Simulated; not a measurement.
The numbers below are computed, except where a source is named.
Ir2+, configuration [Kr] 4d10 4f14 5s1 5p6 5d8 (not the ground configuration).

Level of theory: scalar-relativistic Kohn-Sham, XLYP, spin-polarised, spherical densities, finite nucleus; open shells are filled with parallel spins first (spin-orbit coupling, left out, can overturn this in heavy ions); Fermi nuclear charge, rms radius 5.4032 fm (a radial shooting solver on a logarithmic mesh with Libxc functionals).

Energy parts (eV):
total: -484954.59
kinetic: 538919.63
electron-nucleus: -1201522.21
Hartree: 187099.16
exchange-correlation: -9451.18

Orbitals (lengths in bohr, moments of r in powers of bohr):
| orbital | occ. | eigenvalue (eV) | <r^2> | <r> |
|---|---|---|---|---|
| 1s up | 1 | -76135.81 | 0.0004196 | 0.01744 |
| 1s down | 1 | -76135.63 | 0.0004196 | 0.01744 |
| 2s up | 1 | -13337.94 | 0.006418 | 0.07361 |
| 2s down | 1 | -13337.69 | 0.006418 | 0.07361 |
| 2p up | 3 | -11593.92 | 0.005362 | 0.06623 |
| 2p down | 3 | -11593.69 | 0.005362 | 0.06623 |
| 3s up | 1 | -3136.298 | 0.04148 | 0.1905 |
| 3s down | 1 | -3136.133 | 0.04148 | 0.1905 |
| 3p up | 3 | -2626.101 | 0.04243 | 0.1913 |
| 3p down | 3 | -2625.927 | 0.04243 | 0.1913 |
| 3d up | 5 | -2063.480 | 0.03516 | 0.1733 |
| 3d down | 5 | -2063.264 | 0.03516 | 0.1733 |
| 4s up | 1 | -686.2202 | 0.2023 | 0.4234 |
| 4s down | 1 | -685.8723 | 0.2022 | 0.4233 |
| 4p up | 3 | -518.8227 | 0.2307 | 0.4505 |
| 4p down | 3 | -518.4631 | 0.2306 | 0.4504 |
| 4d up | 5 | -312.9781 | 0.2647 | 0.4784 |
| 4d down | 5 | -312.5378 | 0.2642 | 0.4780 |
| 4f up | 7 | -84.1336 | 0.3490 | 0.5341 |
| 4f down | 7 | -83.4902 | 0.3458 | 0.5320 |
| 5s up | 1 | -119.3355 | 1.061 | 0.9728 |
| 5s down | 0 | -117.2759 | 1.060 | 0.9719 |
| 5p up | 3 | -75.5951 | 1.422 | 1.122 |
| 5p down | 3 | -73.4683 | 1.428 | 1.123 |
| 5d up | 5 | -26.3710 | 2.904 | 1.576 |
| 5d down | 3 | -24.6315 | 3.038 | 1.608 |

The highest occupied level is 5d down at -24.631 eV. The configuration is held as typed, so some empty levels lie below it. The spin density at the nucleus is 1243 e/bohr^3 (1s 4, 2s 0, 3s 1, 4s 1, 5s 1238).

Run time: the calculation behind this needed 0.42 s of wall time on one thread (processor not recorded).
